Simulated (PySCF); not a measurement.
Computed with B3LYP-D3(BJ)/def2-TZVP // PBE-D3(BJ)/def2-SVP run with PySCF. All species are isolated molecules in the gas phase. One relaxed conformer stands for a flexible species; it need not be the lowest. B3LYP has the VWN-RPA correlation part, as in Gaussian. 

Reference species: [Zr(NH2)4] (neutral, multiplicity 1).

- coordination number = 4
- HOMO–LUMO gap = 6.14 eV
- charge on the central atom (Mulliken) = 1.70 e
- LUMO = -0.33 eV

Changed species: [Zr(NH2)(OCH3)3] (3 of 4 NH2 replaced by OCH3; the reference has 0 of 4 NH2 replaced by OCH3).

### Question
Give the shifts of the coordination number, HOMO–LUMO gap, charge on the central atom (Mulliken) and LUMO.

### Answer
the coordination number stays essentially unchanged; the HOMO–LUMO gap increases by 0.19 eV, to 6.33 eV; the charge on the central atom (Mulliken) increases by 0.03 e, to 1.73 e; the LUMO increases by 0.10 eV, to -0.23 eV.
